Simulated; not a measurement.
`F[CH2][GaH][SnH3]` + `C=C=S` → `[GaH2][SnH3]` + `FCC=C=S`  (formal exchange of groups at a Ga–C bond)

Gas-phase electronic energies from the program, PBE0-D4/def2-TZVP geometries. CBS: MP2 limit from def2 TZ/QZ plus the TZ coupled-cluster correction, frozen cores. This one scheme is used for every species. DFT in def2-TZVPP. HSE06 is defined as in plane-wave codes. def2 core potentials past Kr. For Ga, Sn outer-core shells are correlated without core-valence functions, which leaves a few kJ/mol of doubt a bond. Scalar relativity is left out up to krypton. Each species was taken in one conformer, which may not be the lowest.

`F[CH2][GaH][SnH3]`:

Z-matrix (Å, degrees):
```
C
Ga 1 1.994
F 1 1.392 2 111.7
H 1 1.097 2 111.0 3 120.6
H 1 1.097 2 111.0 3 -120.6
Sn 2 2.616 1 117.9 3 0.0
H 2 1.576 1 117.6 3 -180.0
H 6 1.710 2 111.0 1 59.3
H 6 1.711 2 113.0 1 179.8
H 6 1.710 2 111.0 1 -59.8
```

`C=C=S`:

```xyz
5

C     0.371    0.237    0.424
C    -0.420   -0.268   -0.481
S    -1.360   -0.869   -1.558
H    -0.037    0.732    1.298
H     1.447    0.169    0.316
```

`[GaH2][SnH3]`:

Cartesian coordinates in Å:
```
Ga -1.400 -0.572 0.307
Sn 0.985 0.377 -0.214
H -2.614 -0.200 -0.620
H -1.647 -1.501 1.551
H 2.241 -0.467 0.582
H 1.339 0.349 -1.888
H 1.096 2.013 0.282
```

`FCC=C=S`:

```xyz
8

F    -1.006   -1.613    0.605
C    -0.197   -0.918   -0.280
C    -0.319    0.553   -0.065
C     0.649    1.267    0.446
S     1.814    2.100    1.036
H    -0.522   -1.186   -1.289
H     0.832   -1.251   -0.130
H    -1.251    1.048   -0.322
```

(1) Is it downhill or uphill in electronic energy at CCSD(T)/CBS, and by how much? (Estimate.)

(2) What do these levels give: CAM-B3LYP-D4, r2SCANh, HSE06, RPA@PBE/def2-TZVPP, CCSD(T)/def2-SVP, HF/def2-QZVPP? (Best estimate.)

Largest T1 diagnostic among the species: 0.017.

Answers

(1) The calculation gave: Uphill: ΔE = +7.2 kJ/mol.

(2) The calculation gave: CAM-B3LYP-D4 2.9, r2SCANh 2.4, HSE06 1.0, RPA@PBE/def2-TZVPP 3.4, CCSD(T)/def2-SVP -8.4, HF/def2-QZVPP -5.7 kJ/mol.

In def2-TZVPP, CCSD(T) changes the Hartree–Fock value by +8.2 kJ/mol (the triples alone add +0.0 kJ/mol) and MP2 changes it by +7.3 kJ/mol. Leaving LDA and LC-ωPBE aside and taking each functional with its dispersion term where it has one, the values, not all of them listed here, spread over 12.4 kJ/mol, from B97M-V to BLYP-D4. LDA lies −5.7 kJ/mol from PBE without D4. From BLYP to BHLYP (50 % exact exchange), in def2-TZVPP and without D4, ΔE moves by −6.2 kJ/mol.

Wall-clock times of runs on species here (5 to 10 atoms): BLYP-D4/def2-TZVPP single point (4 runs), 0.55 to 4.4 s each on 2 to 4 threads; PBE0-D4/def2-TZVPP single point (4 runs), 0.7 to 7 s each on 2 to 4 threads; B3LYP-D4/def2-TZVPP single point (4 runs), 0.9 to 11 s each on 2 to 4 threads; MP2/def2-QZVPP single point (3 runs), 13 to 46 s each on 2 threads; CCSD(T)/def2-QZVPP single point, 40 s on 4 threads; PBE0-D4/def2-TZVP vibrational analysis (4 runs), 15 s to 5.2 min each on 2 to 4 threads. They ran on various Arm Neoverse and Intel Xeon processors. The hosts were shared, so the times are rough. The program was a development build.
